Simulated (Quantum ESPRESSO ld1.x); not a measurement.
The numbers below are computed, except where a source is named.
Isoelectronic series with 20 electrons, all held in the configuration [Ar] 3d2, which need not be the ground one along the series. Code: ld1.x of Quantum ESPRESSO 7.5. Model: scalar-relativistic Kohn-Sham, LDA (Slater exchange, Perdew-Wang correlation), spin-polarised, spherical densities, point nucleus; open shells are filled with parallel spins first. Total energies (hartree) and orbital eigenvalues (Ry) (* marks an orbital that is empty in some or all of the ions):

| ion | E (hartree) | 4s up* | 3d down* | 3d up | 3p down |
|---|---|---|---|---|---|
| Eu43+ | -9279.089 | -146.029 | -243.468 | -244.426 | -265.202 |
| Er48+ | -11006.657 | -180.231 | -299.102 | -300.160 | -324.754 |
| Ta53+ | -12908.935 | -218.503 | -360.492 | -361.648 | -390.716 |
| Pt58+ | -14996.283 | -261.071 | -427.679 | -428.935 | -463.253 |
| Bi63+ | -17281.201 | -308.215 | -500.710 | -502.066 | -542.546 |
| Ra68+ | -19778.956 | -360.275 | -579.636 | -581.093 | -628.798 |
| Np73+ | -22508.518 | -417.677 | -664.513 | -666.071 | -722.229 |
| Cf78+ | -25493.969 | -480.961 | -755.399 | -757.059 | -823.084 |
| Lr83+ | -28766.748 | -550.828 | -852.354 | -854.116 | -931.627 |

Time and hardware: 9 timed runs behind this took 0.66 to 0.81 s of wall time each (median 0.68 s), on one thread (processor not recorded).
